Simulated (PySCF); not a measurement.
## SMILES CSc1pcpcc1C, C$_{6}$H$_{8}$P$_{2}$S

Cartesian coordinates in Å; atom numbers follow the order of the lines, from 1:
```xyz
17

C    -2.0055    2.0240   -1.0097
S    -1.7867    0.2948   -0.5250
C    -0.0766    0.2134   -0.0729
P     0.8596    1.6893   -0.2085
C     2.4313    1.2108    0.3068
P     3.0574   -0.3025    0.8468
C     1.6604   -1.3282    0.7523
C     0.3690   -1.0455    0.3545
C    -0.6343   -2.1618    0.3794
H    -1.3582    2.2577   -1.8518
H    -1.7840    2.6747   -0.1670
H    -3.0480    2.1221   -1.2981
H     3.1514    2.0247    0.2822
H     1.8525   -2.3517    1.0575
H    -1.0429   -2.3196   -0.6186
H    -1.4668   -1.9022    1.0334
H    -0.1856   -3.0880    0.7286
```

Computed with GIAO KT3/pcSseg-1 magnetisability, rotational g tensor and spin-rotation constants, non-relativistic, gas phase in PySCF 2.14.0. Geometry: GFN2-xTB.

How diamagnetic is it, and how anisotropic?

Isotropic -1788 × 10⁻³⁰ J/T², or -107.7 × 10⁻⁶ cm³/mol; principal values -2634, -1381, -1349 × 10⁻³⁰ J/T², anisotropy 1269 × 10⁻³⁰ J/T² (root of half the summed squared differences of the principal values). The susceptibility is in cgs units.

Split it along the inertial axes a, b, c into diamagnetic and paramagnetic parts about the centre of mass, with the quadrupole moment.


| axis | χ (10⁻⁶ cm³/mol) | diamagnetic (10⁻⁶ cm³/mol) | paramagnetic (10⁻⁶ cm³/mol) | summed x² of all electrons (Å²) | quadrupole Θ (D Å) |
| --- | --- | --- | --- | --- | --- |
| a | -82.9 | -843.2 | 760.3 | 346.8 | +0.04 |
| b | -81.6 | -1553.3 | 1471.8 | 179.4 | +5.89 |
| c | -158.6 | -2232.1 | 2073.5 | 19.4 | -5.92 |

Anisotropies 2χaa − χbb − χcc = +74.4 and 2χbb − χaa − χcc = +78.4 × 10⁻⁶ cm³/mol. Θ is traceless in Buckingham's convention.

And the rotational g tensor?


| axis | rotational constant (GHz) | g | nuclear part | electronic part |
| --- | --- | --- | --- | --- |
| a | 1.7365 | -0.0391 | 0.5811 | -0.6203 |
| b | 0.8015 | -0.0198 | 0.5343 | -0.5542 |
| c | 0.5522 | +0.0081 | 0.5460 | -0.5379 |

Asymmetric top; isotopes 12C, 1H, 31P, 32S; no vibrational averaging.

The PySCF run behind this (17 atoms in its input) took 1.7 min (wall time) on one thread of Arm Neoverse N1, with a peak memory of 0.8 GiB. The host was shared with other jobs.
